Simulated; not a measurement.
Reactions of `C[N](C)[In]([CH3])[O][SiH3]`.

Program: an electronic-structure code. Geometries: PBE0-D4/def2-TZVP. ΔE: electronic, gas phase. CCSD(T)/CBS is the MP2 limit (def2-TZVPP, def2-QZVPP) plus CCSD(T) − MP2 in def2-TZVPP, frozen cores. This one scheme is used for every species, atoms too. DFT in def2-TZVPP. Open shells (•) are unrestricted, without spin–orbit coupling. Spin–orbit coupling would lower the free atoms: a little for C, O, Si; strongly for In. def2 core potentials past Kr. Bonds to Br, In are less sure, by a few kJ/mol each and by 10 to 20 or more in all where they break to atoms, as the def2 sets lack core-valence functions. Scalar relativity is left out up to krypton. One conformer a species, not always the lowest.

| reaction | r2SCAN-D4 (kcal/mol) | CCSD/CBS(def2) (kcal/mol) |
| --- | --- | --- |
| `C[N](C)[In]([CH3])[O][SiH3]` → `[CH3][InH][O][SiH3]` + `C=NC` | 28.7 | 30.0 |
| `C[N](C)[In]([CH3])[O][SiH3]` + H₂ → `[CH3][InH][O][SiH3]` + `CNC` | -2.9 | -2.0 |
| `C[N](C)[In]([CH3])[O][SiH3]` → 3 C• + 12 H• + In• + N• + O• + Si• | 1596.9 | 1583.2 |
| `C[N](C)[In]([CH3])[O][SiH3]` + CH₃OH → `C[O][In]([O][SiH3])[N](C)C` + CH₄ | -7.7 | -7.0 |
| `C[N](C)[In]([CH3])[O][SiH3]` + H–F → `[CH3][In]([F])[O][SiH3]` + `CNC` | -15.1 | -12.4 |
| `C[N](C)[In]([CH3])[O][SiH3]` + H₂O → `C[N](C)[In]([OH])[O][SiH3]` + CH₄ | -9.0 | -7.9 |
| `C[N](C)[In]([CH3])[O][SiH3]` + NH₃ → `[CH3][In]([NH2])[O][SiH3]` + `CNC` | -1.0 | -0.6 |
| `C[N](C)[In]([CH3])[O][SiH3]` + HBr → `C[N](C)[In]([CH3])[Br]` + `O[SiH3]` | -22.8 | -22.5 |

(1) Give the CCSD(T)/CBS values in the same order. (Estimate.)

Largest T1 diagnostic: 0.015, for `C[O][In]([O][SiH3])[N](C)C`.

Results:

(1) The calculation gave: 30.7, 0.0, 1605.1, -7.2, -11.2, -7.8, 0.1, -21.9 kcal/mol.

Wall-clock times of runs on species here (2 to 20 atoms): PBE0-D4/def2-TZVPP single point (17 runs), 0.05 to 10 s each on 2 threads, plus one NVIDIA H100 GPU for 5 of the runs; PBE0-D4/def2-TZVP vibrational analysis (13 runs), 0.15 s to 3.1 min each on 2 threads, plus one NVIDIA H100 GPU for 3 of the runs. The processor was AMD EPYC 7R13 (where recorded). Some hosts and some GPUs were shared with other jobs. The program was a development build.
